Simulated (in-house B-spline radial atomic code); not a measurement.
Ionisation energies along the 20-electron series, configuration [Ar] 3d2, as differences of self-consistent energies. Dirac energy differences include first-order Breit, QED and recoil terms. NIST's values go from ground level to ground level; the uncertainty of those that are theory runs from under 0.1 % in few-electron ions to several per cent in heavy many-electron ones. Computed with a radial B-spline atomic code at the basis-set limit: Dirac-Hartree-Fock, average of the configuration, finite nuclei.

| ion | configuration after | ionisation energy (eV) | IE/(q+1)² (eV) | Breit and QED recoil part (eV) | tabulated value (eV) | tabulated kind | computed minus tabulated (eV) |
| --- | --- | --- | --- | --- | --- | --- | --- |
| Cf78+ | [Ar] 3d1 | 10372.2 | 1.6619 | -8.9619 | 10550 | tabulated theory | -178 |
| Es79+ | [Ar] 3d1 | 10630.1 | 1.661 | -9.3107 | 10810 | tabulated theory | -180 |
| Fm80+ | [Ar] 3d1 | 10891.4 | 1.66 | -9.6687 | 11080 | tabulated theory | -189 |
| Md81+ | [Ar] 3d1 | 11156.0 | 1.6591 | -10.036 | 11350 | tabulated theory | -194 |
| No82+ | [Ar] 3d1 | 11423.9 | 1.6583 | -10.413 | 11630 | tabulated theory | -206 |
| Lr83+ | [Ar] 3d1 | 11695.1 | 1.6575 | -10.799 | 11910 | tabulated theory | -215 |
| Rf84+ | [Ar] 3d1 | 11969.6 | 1.6567 | -11.195 | 12200 | tabulated theory | -230 |

Where a p, d or f electron is removed, the computed value is a mean over both j, so it misses the tabulated one by a part of the spin-orbit splitting; averaging over terms and missing correlation add to the gap, relatively most at low charge.

Cost: 14 timed runs behind this took 0.35 to 0.84 s of wall time each (median 0.54 s), on one thread (processor not recorded).
